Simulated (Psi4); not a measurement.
yttrium atom (Y), doublet (typed; the unrestricted solution is spin-contaminated) (core potentials on Y). Base run: PBE/def2-TZVPD (Psi4 1.11).

The Psi4 input:
```
memory 2 GB

molecule {
0 2
  Y     0.00000000    0.00000000    0.00000000
}

set basis def2-tzvpd
set reference uks

energy('pbe')
print_variables()
```

Variants of this job, named by their change:

```
change                                                   ΔE vs base (mEh)  basis functions  orbitals kept  SCF cycles
-------------------------------------------------------  ----------------  ---------------  -------------  ----------
base                                                                0.000               40             40          12
s_tolerance = 1e-5 (with s_orthogonalization canonical)             0.001               40             40          12
puream = off                                                       -0.278               46             46          12
s_orthogonalization = partialcholesky                               0.000               40             40          10
s_tolerance = 1e-6 (with s_orthogonalization canonical)             0.001               40             40          12
s_tolerance = 1e-4 (with s_orthogonalization canonical)             0.001               40             40          12
s_tolerance = 1e-2 (with s_orthogonalization canonical)             0.001               40             40          12
s_orthogonalization = symmetric                                     0.000               40             40          12
s_tolerance = 1e-3 (with s_orthogonalization canonical)             0.001               40             40          12
```

Open shells are given as the SCF converged; they aren't shown to be the lowest states, and a large step between rows can be another state.
